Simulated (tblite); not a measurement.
Species: C6H5BF2.
Numbering: `[CH2:1]=[C:2]1[CH:3]=[CH:4][C:5]([B:6]([F:7])[F:8])=[CH:9]1` (hydrogens: H10, H11 on C1; H12 on C3; H13 on C4; H14 on C9)

Computed with GFN2-xTB (tblite), gas phase: L-BFGS steps from a force-field or distance-geometry start until the largest atomic force falls under 0.01 eV/Å.

Step 0: E = -710.2544 eV
```
atom  x, y, z in Å  |  force x, y, z in eV/Å
C1     -2.4688   -0.4237   -0.1512   -1.432  -0.143  -0.066
C2     -1.2136   -0.0471   -0.0191    0.502  -0.107   0.107
C3     -0.7201    1.2136    0.5236   -1.469   0.515   0.090
C4      0.5953    1.1928    0.4828    1.272   0.247   0.297
C5      1.0291   -0.1050   -0.0498    3.054   0.562   0.076
B6      2.5119   -0.5448   -0.2632    1.978  -0.337  -0.098
F7      2.8233   -1.8412   -0.8162   -0.336   3.136   1.326
F8      3.5987    0.3537    0.1079   -2.313  -2.477  -1.043
C9     -0.0290   -0.8419   -0.3539   -1.563  -0.699  -0.362
H10    -3.2827    0.2455    0.1450    0.282  -0.418  -0.183
H11    -2.7267   -1.3948   -0.5592   -0.057   0.240   0.101
H12    -1.3351    2.0402    0.8774    0.102  -0.492  -0.208
H13     1.2366    1.9897    0.8325    0.130  -0.320  -0.186
H14    -0.0195   -1.8374   -0.7788   -0.149   0.293   0.148
```

Problem. Estimate the geometry and energy of step 1. (The exact step hangs on the optimiser's Hessian estimate; all steps are aligned on step 0, rigid shifts and turns removed.)

Solution. E = -710.6588 eV, largest force 2.297 eV/Å
```
atom  x, y, z in Å  |  force x, y, z in eV/Å
C1     -2.4893   -0.4257   -0.1521    0.445   0.102   0.014
C2     -1.2064   -0.0486   -0.0176   -0.947  -0.223   0.037
C3     -0.7410    1.2209    0.5249    1.249  -0.371  -0.283
C4      0.6135    1.1963    0.4870   -0.838  -0.419  -0.002
C5      1.0727   -0.0970   -0.0487   -0.354  -0.588  -0.348
B6      2.5401   -0.5496   -0.2646    0.801   0.017   0.041
F7      2.8185   -1.7964   -0.7973    0.049   2.048   0.864
F8      3.5657    0.3183    0.0930   -1.228  -1.787  -0.757
C9     -0.0514   -0.8519   -0.3591    1.316   1.238   0.459
H10    -3.2787    0.2395    0.1424   -0.199  -0.058  -0.025
H11    -2.7276   -1.3914   -0.5577   -0.190  -0.037  -0.013
H12    -1.3336    2.0332    0.8744   -0.335   0.068   0.028
H13     1.2384    1.9851    0.8299    0.441   0.149   0.027
H14    -0.0216   -1.8332   -0.7767   -0.210  -0.139  -0.044
```

The energy changes by -0.4044 eV. The first-order estimate −F·Δx gives -0.6927 eV and the mean of the old and new forces, exact on a quadratic surface, -0.4050 eV. The step makes an angle of 0° with the force vector and moves no atom by more than 0.051 Å.

What follows is the cost of the whole relaxation. Hardware: Arm Neoverse V1, one thread (shared host). Cost: 0.14 s.
